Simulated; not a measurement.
Reactions of `N[SiH](C=O)CO`.

Gas-phase electronic energies from the program, PBE0-D4/def2-TZVP geometries. CCSD(T)/CBS adds triple-zeta CCSD(T) − MP2 to the extrapolated MP2 energy (def2 sets, frozen cores). Functionals use def2-TZVPP. Each species was taken in one conformer, which may not be the lowest.

```csv
reaction,CCSD(T)/CBS(def2) (kcal/mol)
`N[SiH](C=O)CO` + `CCO` → `CCOC=O` + `N[SiH2]CO`,-15.8
`N[SiH](C=O)CO` + `O[SiH2]F` → `OCO[SiH2]F` + `N[SiH2]C=O`,9.0
`N[SiH](C=O)CO` + `NC(F)[SiH3]` → `O=CNC(F)[SiH3]` + `N[SiH2]CO`,?
`N[SiH](C=O)CO` + `N[SiH2]S` → `OCN[SiH2]S` + `N[SiH2]C=O`,5.0
```

Fill in the missing values. (An estimate is asked.)

The calculation gave: `N[SiH](C=O)CO` + `NC(F)[SiH3]` → `O=CNC(F)[SiH3]` + `N[SiH2]CO`: -12.3 kcal/mol.

Largest T1 diagnostic: 0.015, for `O=CNC(F)[SiH3]`.

Wall times of runs on species here: CCSD(T)/def2-TZVPP single point (11 runs), 7 s to 7.9 min each. They ran on 2 to 4 threads of various AMD EPYC and Arm Neoverse processors (where recorded), plus one NVIDIA H100 GPU for one of the runs. Some shared hosts and GPUs; development build.
